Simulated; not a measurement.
Reactions of `O[SiH2][SiH](O)F`.

Calculated with an electronic-structure code (gas phase, PBE0-D4/def2-TZVP geometries, no zero-point term in ΔE). CBS: MP2 limit from def2 TZ/QZ plus the TZ coupled-cluster correction, frozen cores. This one scheme is used for every species. DFT in def2-TZVPP. B3LYP here is the variant with VWN-RPA as its local correlation; programs differ in this. Elements past krypton have def2 core potentials. For Ga, Ge, W outer-core shells are correlated without core-valence functions, which leaves a few kJ/mol of doubt a bond. Scalar relativity is left out up to krypton. One conformer a species, not always the lowest. Close contacts that the SMILES don't draw, and that count in the energies: Ga···O 2.28 Å in `O[SiH](F)[O][GaH2]`.

| reaction | B3LYP-D4 (kcal/mol) | PBE0-D4 (kcal/mol) | CCSD(T)/CBS(def2) (kcal/mol) |
| --- | --- | --- | --- |
| `O[SiH2][SiH](O)F` + NH₃ → `N[SiH](O)[SiH2]O` + H–F | 20.6 | 18.9 | 19.7 |
| `O[SiH2][SiH](O)F` + `C=C[SiH](F)C#N` → `C=C[SiH](O)[SiH2]O` + `N#C[SiH](F)F` | 3.7 | 3.6 | 3.2 |
| `O[SiH2][SiH](O)F` + `N[SiH2]CO` → `OC[SiH2][SiH2]O` + `N[SiH](O)F` | -7.0 | -7.5 | -8.0 |
| `O[SiH2][SiH](O)F` + `[O]=[W](=[O])([Cl])[Cl]` → `O[SiH](F)[SiH2]Cl` + `[O]=[W](=[O])([OH])[Cl]` | 1.6 | 0.9 | 2.5 |
| `O[SiH2][SiH](O)F` + `N[SiH2]F` → `O[SiH](F)N[SiH2]F` + `O[SiH3]` | -21.5 | -19.5 | -23.3 |
| `O[SiH2][SiH](O)F` + `[SiH3][SiH3]` → `O[SiH](F)[SiH2][SiH3]` + `O[SiH3]` | -2.2 | -2.5 | -2.7 |
| `O[SiH2][SiH](O)F` + H–F → `O[SiH2]F` + `O[SiH2]F` | -40.6 | -36.9 | -41.1 |
| `O[SiH2][SiH](O)F` + `[OH][GaH2]` → `O[SiH](F)[O][GaH2]` + `O[SiH3]` | -36.0 | -34.4 | -38.6 |
| `O[SiH2][SiH](O)F` + `OC(F)[O][GeH3]` → `O[SiH2][O][GeH3]` + `O[C@@H](F)[Si@H](O)F` | -31.5 | -27.9 | -32.8 |
| `O[SiH2][SiH](O)F` + `OBOCF` → `OB[SiH](O)F` + `O[SiH2]OCF` | 10.2 | 11.8 | 9.0 |

Largest T1 diagnostic: 0.022, for `[O]=[W](=[O])([OH])[Cl]`.

Wall-clock times of runs on species here (2 to 14 atoms): PBE0-D4/def2-TZVPP single point (27 runs), 0.15 to 4.1 s each on 2 to 4 threads, plus one NVIDIA H100 GPU for 2 of the runs; CCSD(T)/def2-TZVPP single point (27 runs), 0.25 s to 7.9 min each on 2 to 4 threads, plus one NVIDIA H100 GPU for 4 of the runs. They ran on various AMD EPYC, Arm Neoverse and Intel Xeon processors (where recorded). Some hosts and some GPUs were shared, so the times are rough. The program was a development build.
